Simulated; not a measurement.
Values are calculated unless marked as measured or tabulated.
Am II, configuration [Rn] 5f7 7s1. Level of theory: scalar-relativistic Kohn-Sham, Wu-Cohen GGA, spin-polarised, spherical densities, point nucleus; open shells are filled with parallel spins first (spin-orbit coupling, left out, can overturn this in heavy ions) (a radial shooting solver on a logarithmic mesh with Libxc functionals).

Local quantities along the radius. ELF = 1/(1 + alpha^2) is the electron localisation function; alpha = (tau - tau_W)/tau_unif compares the Pauli kinetic energy density with that of the uniform gas (summed over spins); 4 pi r^2 rho is in e/bohr; s = |grad rho|/(2 (3 pi^2)^(1/3) rho^(4/3)) is the reduced gradient; -r V(r) is the screened charge that the Kohn-Sham potential of spin up presents (atomic units). tau is taken from the large components.

r (bohr)	ELF	alpha	4 pi r^2 rho	s	-r V(r)
0.0007287	1.000	0.01748	17.74	1.125	94.55
0.0009955	1.000	0.02014	26.38	0.9545	94.36
0.001371	0.999	0.02417	38.86	0.8276	94.09
0.001888	0.999	0.03050	55.67	0.7405	93.73
0.002579	0.998	0.04075	76.20	0.6880	93.25
0.003552	0.996	0.05970	99.91	0.6641	92.59
0.004891	0.991	0.09764	122.2	0.6692	91.70
0.006682	0.969	0.1795	136.4	0.7000	90.56
0.009203	0.871	0.3841	137.4	0.7437	89.04
0.01267	0.577	0.8561	127.0	0.7343	87.07
0.01731	0.342	1.386	121.5	0.5527	84.60
0.02384	0.446	1.115	141.1	0.3142	81.43
0.03257	0.698	0.6580	177.1	0.3029	77.62
0.04486	0.713	0.6348	185.6	0.4264	72.83
0.06177	0.419	1.178	155.5	0.4470	67.09
0.08439	0.431	1.150	158.1	0.2192	60.63
0.1162	0.700	0.6553	182.3	0.2890	53.24
0.16	0.467	1.069	136.2	0.4532	45.20
0.2187	0.396	1.236	117.3	0.1756	37.08
0.3011	0.715	0.6316	130.0	0.2934	29.00
0.4147	0.447	1.111	72.25	0.5501	21.78
0.5665	0.414	1.189	44.66	0.3009	15.88
0.7801	0.630	0.7667	36.42	0.4180	10.90
1.074	0.434	1.143	20.12	0.5248	7.070
1.468	0.531	0.9396	11.80	0.5531	4.569
2.021	0.486	1.029	5.347	0.8912	3.008
2.784	0.210	1.941	1.582	1.387	2.168
3.803	0.263	1.675	0.4841	1.740	1.792
5.237	0.501	0.9977	0.1186	3.281	1.446
7.212	0.367	1.313	0.01268	9.069	1.381
9.853	0.032	5.528	0.0003787	38.34	1.148

On this mesh the ELF has minima near r = 0.017, 0.072, 0.19, 0.48, 1.1, 3.2 bohr, which separate the shells, and maxima near 0.038 (0.75), 0.12 (0.70), 0.30 (0.71), 0.78 (0.63), 1.7 (0.56), 5.2 (0.50).

Self-consistent cycle (total energy in hartree, residual of the potential): 1: -30380.35094, 2e+01; 2: -30388.84343, 8e+00; 3: -30389.11653, 1e+00; 4: -30388.62747, 2e-01; 5: -30388.63368, 4e-01; 6: -30388.65867, 5e-02; 7: -30388.66057, 9e-03; 8: -30388.66059, 9e-05; 9: -30388.66061, 2e-04; 10: -30388.66061, 7e-05; 11: -30388.66061, 1e-05; 12: -30388.66061, 4e-06; 13: -30388.66061, 7e-08; 14: -30388.66061, 3e-08; 15: -30388.66061, 1e-08.

Cost: the calculation behind this took 0.59 s of wall time on one thread (processor not recorded).
